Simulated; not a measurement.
Q: Cm+, configuration [Rn] 5f7 7s2. Method: non-relativistic Kohn-Sham, PBEsol, spin-unpolarised, spherical densities, point nucleus; relativity is left out, which matters for an element this heavy; computed with a radial shooting solver on a logarithmic mesh with Libxc functionals. Some entries of the table are withheld. Estimate them.

| orbital | occ. | eigenvalue (eV) | <1/r> (bohr^-1) | <r^2> (bohr^2) |
|---|---|---|---|---|
| 1s | 2 | -109729.5 | 95.42 | 0.0003313 |
| 2s | 2 | -19206.52 | 22.67 | 0.005071 |
| 2p | 6 | -18611.53 | 22.72 | 0.003718 |
| 3s | 2 | -4915.382 | 8.960 | 0.03036 |
| 3p | 6 | -4621.315 | 8.928 | 0.02763 |
| 3d | 10 | -4071.380 | 8.885 | 0.02081 |
| 4s | 2 | -1274.428 | 4.092 | 0.1344 |
| 4p | 6 | -1136.603 | 4.019 | (1) |
| 4d | 10 | -878.9194 | 3.875 | 0.1318 |
| 4f | 14 | -520.1194 | 3.655 | 0.1208 |
| 5s | 2 | -286.6130 | (2) | 0.5546 |
| 5p | 6 | -231.7146 | 1.840 | 0.6006 |
| 5d | 10 | -134.9082 | 1.642 | 0.7345 |
| 6s | 2 | -47.8321 | 0.8204 | 2.756 |
| 6p | 6 | -32.3856 | 0.7282 | 3.472 |
| 5f | 7 | -23.2051 | 1.181 | 1.484 |
| 7s | 2 | -9.1843 | 0.3119 | 17.51 |

A: 
(1) 4p <r^2> (bohr^2): 0.1343
(2) 5s <1/r> (bohr^-1): 1.928

The calculation behind this took 0.22 s of wall time on one thread (processor not recorded).
